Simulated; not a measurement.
The numbers below are computed, except where a source is named.
Es III, 97 electrons, occupied as [Hg] 5f11 6p5.5 6f0.5 (fractional occupations, a model configuration).

Code: a radial shooting solver on a logarithmic mesh with Libxc functionals. Model: scalar-relativistic Kohn-Sham, BLYP, spin-polarised, spherical densities, finite nucleus; open shells are filled with parallel spins first (spin-orbit coupling, left out, can overturn this in heavy ions); Fermi nuclear charge, rms radius 5.85 fm (estimated from 0.836 A^(1/3) + 0.57 fm).

Energy parts (Ry):
part                        energy
total                  -67589.1604
kinetic                 82135.8825
electron-nucleus      -173412.1024
Hartree                 24768.8839
exchange-correlation    -1081.8243

Orbitals (lengths in bohr, moments of r in powers of bohr; r(max) is where P^2 peaks; r(90%) holds 90 % of the orbital's charge):
[
 {"orbital": "1s up", "occ.": "1", "eigenvalue (Ry)": "-10217.54", "r(90%)": "0.0228", "r(max)": "0.007065"},
 {"orbital": "1s down", "occ.": "1", "eigenvalue (Ry)": "-10217.54", "r(90%)": "0.0228", "r(max)": "0.007065"},
 {"orbital": "2s up", "occ.": "1", "eigenvalue (Ry)": "-1967.469", "r(90%)": "0.0802", "r(max)": "0.04297"},
 {"orbital": "2s down", "occ.": "1", "eigenvalue (Ry)": "-1967.467", "r(90%)": "0.0802", "r(max)": "0.04297"},
 {"orbital": "2p up", "occ.": "3", "eigenvalue (Ry)": "-1589.332", "r(90%)": "0.0799", "r(max)": "0.03756"},
 {"orbital": "2p down", "occ.": "3", "eigenvalue (Ry)": "-1589.330", "r(90%)": "0.0799", "r(max)": "0.03756"},
 {"orbital": "3s up", "occ.": "1", "eigenvalue (Ry)": "-509.1386", "r(90%)": "0.195", "r(max)": "0.1223"},
 {"orbital": "3s down", "occ.": "1", "eigenvalue (Ry)": "-509.1078", "r(90%)": "0.194", "r(max)": "0.1223"},
 {"orbital": "3p up", "occ.": "3", "eigenvalue (Ry)": "-405.9133", "r(90%)": "0.207", "r(max)": "0.1269"},
 {"orbital": "3p down", "occ.": "3", "eigenvalue (Ry)": "-405.8805", "r(90%)": "0.207", "r(max)": "0.1269"},
 {"orbital": "3d up", "occ.": "5", "eigenvalue (Ry)": "-326.1550", "r(90%)": "0.195", "r(max)": "0.1042"},
 {"orbital": "3d down", "occ.": "5", "eigenvalue (Ry)": "-326.1289", "r(90%)": "0.195", "r(max)": "0.1041"},
 {"orbital": "4s up", "occ.": "1", "eigenvalue (Ry)": "-136.0023", "r(90%)": "0.406", "r(max)": "0.2713"},
 {"orbital": "4s down", "occ.": "1", "eigenvalue (Ry)": "-135.9815", "r(90%)": "0.406", "r(max)": "0.2713"},
 {"orbital": "4p up", "occ.": "3", "eigenvalue (Ry)": "-102.3802", "r(90%)": "0.446", "r(max)": "0.2936"},
 {"orbital": "4p down", "occ.": "3", "eigenvalue (Ry)": "-102.3627", "r(90%)": "0.446", "r(max)": "0.2936"},
 {"orbital": "4d up", "occ.": "5", "eigenvalue (Ry)": "-72.00868", "r(90%)": "0.472", "r(max)": "0.2960"},
 {"orbital": "4d down", "occ.": "5", "eigenvalue (Ry)": "-71.98914", "r(90%)": "0.471", "r(max)": "0.2961"},
 {"orbital": "4f up", "occ.": "7", "eigenvalue (Ry)": "-41.09638", "r(90%)": "0.476", "r(max)": "0.2535"},
 {"orbital": "4f down", "occ.": "7", "eigenvalue (Ry)": "-41.06618", "r(90%)": "0.476", "r(max)": "0.2536"},
 {"orbital": "5s up", "occ.": "1", "eigenvalue (Ry)": "-32.14637", "r(90%)": "0.814", "r(max)": "0.5532"},
 {"orbital": "5s down", "occ.": "1", "eigenvalue (Ry)": "-32.05269", "r(90%)": "0.814", "r(max)": "0.5529"},
 {"orbital": "5p up", "occ.": "3", "eigenvalue (Ry)": "-21.40667", "r(90%)": "0.931", "r(max)": "0.6189"},
 {"orbital": "5p down", "occ.": "3", "eigenvalue (Ry)": "-21.28868", "r(90%)": "0.929", "r(max)": "0.6184"},
 {"orbital": "5d up", "occ.": "5", "eigenvalue (Ry)": "-11.07921", "r(90%)": "1.10", "r(max)": "0.6910"},
 {"orbital": "5d down", "occ.": "5", "eigenvalue (Ry)": "-10.94217", "r(90%)": "1.10", "r(max)": "0.6902"},
 {"orbital": "5f up", "occ.": "7", "eigenvalue (Ry)": "-1.74422", "r(90%)": "1.80", "r(max)": "0.8475"},
 {"orbital": "5f down", "occ.": "4", "eigenvalue (Ry)": "-1.60585", "r(90%)": "1.84", "r(max)": "0.8467"},
 {"orbital": "6s up", "occ.": "1", "eigenvalue (Ry)": "-5.67926", "r(90%)": "1.81", "r(max)": "1.162"},
 {"orbital": "6s down", "occ.": "1", "eigenvalue (Ry)": "-5.54410", "r(90%)": "1.82", "r(max)": "1.163"},
 {"orbital": "6p up", "occ.": "3", "eigenvalue (Ry)": "-3.18284", "r(90%)": "2.31", "r(max)": "1.411"},
 {"orbital": "6p down", "occ.": "2.5", "eigenvalue (Ry)": "-3.07814", "r(90%)": "2.34", "r(max)": "1.418"},
 {"orbital": "6d up", "occ.": "0", "eigenvalue (Ry)": "-1.18339", "r(90%)": "3.80", "r(max)": "2.051"},
 {"orbital": "6d down", "occ.": "0", "eigenvalue (Ry)": "-1.13844", "r(90%)": "3.91", "r(max)": "2.099"},
 {"orbital": "6f up", "occ.": "0.5", "eigenvalue (Ry)": "-0.40458", "r(90%)": "9.20", "r(max)": "5.707"},
 {"orbital": "7s up", "occ.": "0", "eigenvalue (Ry)": "-1.32029", "r(90%)": "4.50", "r(max)": "2.838"},
 {"orbital": "7s down", "occ.": "0", "eigenvalue (Ry)": "-1.29959", "r(90%)": "4.52", "r(max)": "2.878"}
]

The highest occupied level is 6f up at -5.505 eV. The configuration is held as typed, so some empty levels lie below it. The electron density at the nucleus is 1.256e+07 e/bohr^3 (large components only). Summed over all electrons, <r^2> = 73.39 bohr^2, which gives a Langevin (diamagnetic) susceptibility term of -58.1 x 10^-6 cm^3/mol. The spin density at the nucleus is -19.18 e/bohr^3 (1s -1.28, 2s -1.49, 3s -13.31, 4s 13.31, 5s -46.15, 6s 29.75). Spin moment in Bohr magnetons: 4.

The calculation behind this took 0.54 s of wall time on one thread (processor not recorded).
